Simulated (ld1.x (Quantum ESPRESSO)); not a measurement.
## Pseudopotential generation for carbon (C): TM, PBEsol, scalar-relativistic.

| Quantity | Value |
| --- | --- |
| Element | carbon |
| Generator | ld1.x (Quantum ESPRESSO) 7.5 |
| Type | norm-conserving Troullier–Martins (Kleinman–Bylander form) |
| Functional | PBEsol |
| Relativity | scalar-relativistic |
| Frozen core | [He] |
| Valence charge | 4 |
| Reference configuration | 2s2 2p0 (charge +2) |
| Partial waves | 2p (bound, empty): rc 1.15 bohr; 2s (bound): rc 1.25 bohr |
| Local potential | the s channel |
| Core correction | Bessel-smoothed model core inside 1.10 bohr |

All-electron outer shells of the reference configuration (PBEsol, scalar-relativistic, ld1.x):

| shell | level (eV) | outermost node (bohr) | outermost maximum (bohr) |
| --- | --- | --- | --- |
| 2s | -40.18 | 0.37 | 1.13 |
| 2p | -31.58 | – | 1.02 |

Task: Estimate the cutoffs (Ry, on a coarse ladder) from which the occupation-weighted sum of valence levels, in a spherical-Bessel basis at the reference potential, stays within 10 and 1 mRy of its value at 400 Ry.

Result: 35 Ry and 90 Ry. The cutoffs count occupied waves only; the empty 2p level needs 60 Ry at the loose tolerance.

Task: Does the potential have ghost states?

Result: No extra level below or beside the all-electron valence levels (p, s, d, f tested).

Task: Tests: 2s2 2p2; 2s2 2p1; 2s1 2p0; 2s0 2p4; 2s1 2p2; 2s2 2p2.3; 2s2 2p1.5. Which has the largest error in its energy relative to the reference configuration, and how large is it?

Result: 2s0 2p4, with +132 meV (all-electron minus pseudo) on -17.93 eV.

Run time: the run behind this took 1.3 s (wall time) on one thread (processor not recorded).
